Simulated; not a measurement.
`[SeH]C1=NC1` + `FC1C[SiH2]1` → `FC1([SeH])C[SiH2]1` + `C1=NC1` at 298.15 K and 1 bar (formal exchange of groups at the Se–C bond).

Program: an electronic-structure code. Geometries: PBE0-D4/def2-TZVP. ΔE: electronic, gas phase. CCSD(T)/CBS is the MP2 limit (def2-TZVPP, def2-QZVPP) plus CCSD(T) − MP2 in def2-TZVPP, frozen cores. For Se outer-core shells are correlated without core-valence functions, which leaves a few kJ/mol of doubt a bond. Scalar relativity is left out up to krypton. One conformer a species, not always the lowest.

| species | CCSD(T)/CBS energy (Eh) | H − E (kJ/mol) | S (J/(mol·K)) |
| --- | --- | --- | --- |
| `[SeH]C1=NC1` | -2533.22636 | 130.9 | 300.0 |
| `FC1C[SiH2]1` | -467.91941 | 178.0 | 294.0 |
| `FC1([SeH])C[SiH2]1` | -2868.62362 | 177.4 | 343.1 |
| `C1=NC1` | -132.51911 | 129.6 | 245.4 |

H − E and S are ideal-gas, rigid-rotor, harmonic terms from PBE0-D4/def2-TZVP, for one conformer and one mirror image of each species. 1 Eh = 2625.50 kJ/mol, R = 8.31446 J/(mol·K).

Q: By hand: ΔE, ΔH, ΔS and ΔG.

A: ΔE = (-2868.62362) + (-132.51911) − (-2533.22636) − (-467.91941) = 0.00304 Eh = 8.0 kJ/mol. Δ(H − E) = 177.4 + 129.6 − 130.9 − 178.0 = -1.9, so ΔH = 6.1 kJ/mol. ΔS = 343.1 + 245.4 − 300.0 − 294.0 = -5.5 J/(mol·K). ΔG = 6.1 − 298.15 × (-5.5)/1000 = 7.7 kJ/mol.

Q: By hand: the equilibrium constant, and the temperature at which ΔG would vanish if ΔH and ΔS stayed fixed.

A: log₁₀ K = −ΔG/(RT ln 10) = -1.3. ΔH and −TΔS have one sign here, so there is no such temperature.

The number of gas molecules stays the same, so ΔS is small and ΔH decides. A doubt of 5 kJ/mol in ΔE shifts log₁₀ K by 0.9 here. Other conformers and mirror images would add mixing entropy, several J/(mol·K) or more a flexible species. These are equilibria of isolated gas molecules and say nothing of rates. Largest T1 diagnostic: 0.012 (customary marks: 0.02 for closed shells, 0.045 for open ones).

ΔS is within the doubt of such terms, so its sign, and with it that verdict, could turn.

Wall times of runs on species here (6 to 10 atoms): PBE0-D4/def2-TZVPP single point (4 runs), 1.1 to 4.2 s each; MP2/def2-QZVPP single point (4 runs), 6 to 31 s each; PBE0-D4/def2-TZVP relaxation (4 runs), 7 to 37 s each; CCSD(T)/def2-TZVPP single point (4 runs), 8.5 s to 4.7 min each; PBE0-D4/def2-TZVP vibrational analysis (4 runs), 30 s to 3.4 min each. They ran on 2 to 4 threads of Arm Neoverse V1 (where recorded). Some hosts were shared with other jobs. The program was a development build.
